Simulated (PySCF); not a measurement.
Molfile (atoms numbered from 1):
```
C6H13NO2Si
     RDKit          3D

 23 23  0  0  0  0  0  0  0  0999 V2000
    3.8994    0.1031   -0.3807 C   0  0  0  0  0  0  0  0  0  0  0  0
    2.4838   -0.3963   -0.2603 C   0  0  0  0  0  0  0  0  0  0  0  0
    2.1344   -1.5326   -0.5156 O   0  0  0  0  0  0  0  0  0  0  0  0
    1.5490    0.4774    0.1560 N   0  0  0  0  0  0  0  0  0  0  0  0
   -0.0383   -0.2645    0.2878 Si  0  0  0  0  0  4  0  0  0  0  0  0
   -1.1899    1.1004    0.9345 C   0  0  0  0  0  0  0  0  0  0  0  0
   -2.6239    0.6499    0.6668 C   0  0  0  0  0  0  0  0  0  0  0  0
   -2.8925    0.3988   -0.6908 O   0  0  0  0  0  0  0  0  0  0  0  0
   -2.3328   -0.7896   -1.1969 C   0  0  0  0  0  0  0  0  0  0  0  0
   -0.8141   -0.7297   -1.3768 C   0  0  0  0  0  0  0  0  0  0  0  0
    3.9407    0.9280   -1.0893 H   0  0  0  0  0  0  0  0  0  0  0  0
    4.2476    0.4598    0.5868 H   0  0  0  0  0  0  0  0  0  0  0  0
    4.5435   -0.7015   -0.7234 H   0  0  0  0  0  0  0  0  0  0  0  0
    1.8080    1.4187    0.3991 H   0  0  0  0  0  0  0  0  0  0  0  0
    0.0272   -1.3678    1.2495 H   0  0  0  0  0  0  0  0  0  0  0  0
   -1.0800    1.2876    2.0011 H   0  0  0  0  0  0  0  0  0  0  0  0
   -1.0280    2.0472    0.4185 H   0  0  0  0  0  0  0  0  0  0  0  0
   -2.8391   -0.2517    1.2606 H   0  0  0  0  0  0  0  0  0  0  0  0
   -3.3364    1.4299    0.9528 H   0  0  0  0  0  0  0  0  0  0  0  0
   -2.5900   -1.6296   -0.5339 H   0  0  0  0  0  0  0  0  0  0  0  0
   -2.8297   -0.9426   -2.1595 H   0  0  0  0  0  0  0  0  0  0  0  0
   -0.4602   -1.6885   -1.7492 H   0  0  0  0  0  0  0  0  0  0  0  0
   -0.5834    0.0207   -2.1351 H   0  0  0  0  0  0  0  0  0  0  0  0
  1  2  1  0
  2  3  2  0
  2  4  1  0
  4  5  1  0
  5  6  1  0
  6  7  1  0
  7  8  1  0
  8  9  1  0
  9 10  1  0
 10  5  1  0
  1 11  1  0
  1 12  1  0
  1 13  1  0
  4 14  1  0
  5 15  1  0
  6 16  1  0
  6 17  1  0
  7 18  1  0
  7 19  1  0
  9 20  1  0
  9 21  1  0
 10 22  1  0
 10 23  1  0
M  END
```

How the numbers were obtained: geometry from GFN2-xTB, shieldings: GIAO PBE0/pcSseg-1, in PySCF 2.14 (no solvent model, rapidly exchanging positions averaged, non-relativistic, one conformer).

Question: List the cross peaks expected in HSQC, COSY and HMBC spectra.

Answer: 

HSQC (one-bond C–H):
```csv
δH,δC
4.50 (H19/H21),71.2 (C7/C9)
3.38 (H18/H20),71.2 (C7/C9)
2.00 (H11/H12/H13),23.6 (C1)
0.95 (H17/H23),17.1 (C6/C10)
0.91 (H16/H22),17.1 (C6/C10)
```

COSY cross peaks (H two or three bonds apart, from the bond graph; peaks can be absent where the dihedral angle is near 90°):
```csv
δH,δH
5.03 (H15),0.95 (H17/H23)
5.03 (H15),0.91 (H16/H22)
4.50 (H19/H21),3.38 (H18/H20)
4.50 (H19/H21),0.95 (H17/H23)
4.50 (H19/H21),0.91 (H16/H22)
3.38 (H18/H20),0.95 (H17/H23)
3.38 (H18/H20),0.91 (H16/H22)
0.95 (H17/H23),0.91 (H16/H22)
```

HMBC (two and three bonds, from the bond graph):
```csv
δH,δC
5.03 (H15),"178.8 (C2), 71.2 (C7/C9), 17.1 (C6/C10)"
4.50 (H19/H21),"71.2 (C7/C9), 17.1 (C6/C10)"
3.38 (H18/H20),"71.2 (C7/C9), 17.1 (C6/C10)"
2.00 (H11/H12/H13),178.8 (C2)
0.95 (H17/H23),"71.2 (C7/C9), 17.1 (C6/C10)"
0.91 (H16/H22),"71.2 (C7/C9), 17.1 (C6/C10)"
```

Scale: ¹H (σ = 31.72 ppm), ¹³C (σ = 186.93 ppm) against TMS (reference shieldings calculated alike).

The OH or NH signal is concentration- and solvent-dependent in practice; the value given is the gas-phase one. Shifts are as computed. Against solution values, carbons near 30 ppm lie about +3 ppm off and those near 130 ppm about +5 ppm. Of 1211 compounds with measured shifts, 218 miss one by over three times the rms of a fit or turn the order of signals round; such compounds aren't used in these exercises. The C=O carbon of an acid or of an amide with N–H lies up to 10 ppm further downfield in solution, through hydrogen bonding that the calculation lacks.

Time and hardware: the PBE0/pcSseg-1 NMR shielding run behind this (23 atoms in its input) took 65 s (wall time) on one thread of Arm Neoverse V2, with a peak memory of 1.1 GiB. The host was shared, so the time is rough.
